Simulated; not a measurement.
Reactions of CH$_{6}$F$_{2}$SiSn, SMILES `FC[SiH2][SnH2][F]`.

Isolated molecules relaxed with PBE0-D4/def2-TZVP; ΔE leaves out vibrations. CBS: MP2 limit from def2 TZ/QZ plus the TZ coupled-cluster correction, frozen cores. This one scheme is used for every species. Elements past krypton have def2 core potentials. For Sn outer-core shells are correlated without core-valence functions, which leaves a few kJ/mol of doubt a bond. Each species was taken in one conformer, which may not be the lowest. Close contacts that the SMILES don't draw, and that count in the energies: Al···F 2.02 Å in `FC[SiH2][AlH][Cl]`.

```csv
reaction,CCSD/CBS(def2) (kcal/mol)
`FC[SiH2][SnH2][F]` + `C[SiH2]BS` → `FC[SiH2]BS` + `C[SiH2][SnH2][F]`,-1.0
`FC[SiH2][SnH2][F]` + `OC(F)(F)F` → `[F][SnH2][O]C(F)(F)F` + `FC[SiH3]`,-4.6
`FC[SiH2][SnH2][F]` + `[AlH2][Cl]` → `FC[SiH2][AlH][Cl]` + `[F][SnH3]`,-0.2
`FC[SiH2][SnH2][F]` + H₂O → `[OH][SnH2][F]` + `FC[SiH3]`,-0.6
`FC[SiH2][SnH2][F]` + `N[SiH2]C(O)F` → `FC[SiH2][SnH3]` + `N[SiH2]C(O)(F)F`,18.3
`FC[SiH2][SnH2][F]` + NH₃ → `[NH2][SnH2][F]` + `FC[SiH3]`,3.9
`FC[SiH2][SnH2][F]` + `CBS` → `[CH3][SnH2][F]` + `FC[SiH2]BS`,12.0
`FC[SiH2][SnH2][F]` + `C=CCF` → `FC[SiH2]F` + `C=C[CH2][SnH2][F]`,-44.9
`FC[SiH2][SnH2][F]` + `N=C=O` → `O=C=[N][SnH2][F]` + `FC[SiH3]`,-7.2
```

(1) Give the CCSD(T)/CBS values in the same order. (An estimate is asked.)

Largest T1 diagnostic: 0.018, for `N=C=O`.

Results:

(1) Computed: -1.0, -4.6, -1.0, -0.5, 18.5, 4.0, 11.5, -44.9, -6.8 kcal/mol.

Wall times of runs on species here (3 to 12 atoms): PBE0-D4/def2-TZVP relaxation (24 runs), 0.8 s to 2.4 min each on 2 to 4 threads, plus one NVIDIA H100 GPU for 2 of the runs; PBE0-D4/def2-TZVP vibrational analysis (15 runs), 0.8 s to 3.5 min each on 2 to 4 threads. They ran on various AMD EPYC and Arm Neoverse processors (where recorded). Some hosts and some GPUs were shared, and the program was a development build.
